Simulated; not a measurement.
Results at the PBE0-D4/def2-TZVP geometry: LUMO energy (B3LYP/def2-TZVPP) -0.75 eV; size of the dipole moment (PBE/def2-TZVPP) 2.35 D; HOMO–LUMO gap (PBE/def2-TZVPP) 4.21 eV.

Each molecule was computed in one conformer, which needn't be the lowest.

(1) Which molecule gave them?
A. `[CH3][Al]([Cl])[I]`
B. `N#[C][Al]([F])[F]`
C. `C[Se][Al]([F])[F]`
D. `CC[N](C)[Al]([Cl])[Cl]`

Results:

(1) D. The others give `C[Se][Al]([F])[F]`: -1.32, 2.29, 4.32; `N#[C][Al]([F])[F]`: -2.30, 1.73, 6.08; `[CH3][Al]([Cl])[I]`: -1.37, 1.80, 4.73.

B3LYP here is the variant with VWN-RPA as its local correlation; programs differ in this.

Wall-clock times of runs on species here: PBE0-D4/def2-TZVP vibrational analysis (3 runs), 72 s to 2.1 min each. They ran on 2 to 4 threads of Arm Neoverse V1 (where recorded). Some shared hosts; development build.
